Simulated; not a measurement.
All-electron atom: Np III in [Rn] 5f5. Method: Dirac Kohn-Sham, PBE, spin-unpolarised, spherical densities, finite nucleus; open shells are shared between the two j in proportion to 2j + 1; Fermi nuclear charge, rms radius 5.7436 fm; computed with a radial shooting solver on a logarithmic mesh with Libxc functionals.

Radial electron density D(r) = 4 pi r^2 rho(r):

r (bohr)  D(r) (e/bohr)
0.001315          34.38
0.001518          40.95
0.001768          48.92
0.002041          57.48
0.002377          67.54
0.002745          77.96
0.003195          89.65
0.00369           101.1
0.004296          113.0
0.004961          123.5
0.005776          133.1
0.00667           140.0
0.007765          144.3
0.008968          145.1
0.01044           142.6
0.01206           138.0
0.01392           132.4
0.01621           128.0
0.01872           127.3
0.02179           132.4
0.02517           142.9
0.0293            157.8
0.03384           171.5
0.0394            179.9
0.0455            178.5
0.05297           167.6
0.06117           154.2
0.07121           145.9
0.08224           149.9
0.09574           163.8
0.1106            174.8
0.1287            170.7
0.1487            149.5
0.1731            122.2
0.1999            109.0
0.2327            114.5
0.2687            125.6
0.3103            124.2
0.3613            102.9
0.4172            74.66
0.4857            52.28
0.561             43.20
0.6531            40.12
0.7542            36.06
0.878             28.73
1.014             21.53
1.18              16.02
1.363             12.67
1.587             9.864
1.833             7.212
2.134             4.551
2.464             2.548
2.869             1.180
3.313            0.4918
3.857            0.1690
4.455           0.05395
5.186           0.01414
5.989          0.003452

D(r) has 4 maxima, at r = 0.00869, 0.0413, 0.116, 0.286 bohr, and minima at 0.0178, 0.0729, 0.205 bohr, inside which lie 2.08, 10.87, 30.13 electrons.

The run behind this took 0.26 s on one thread (processor not recorded).
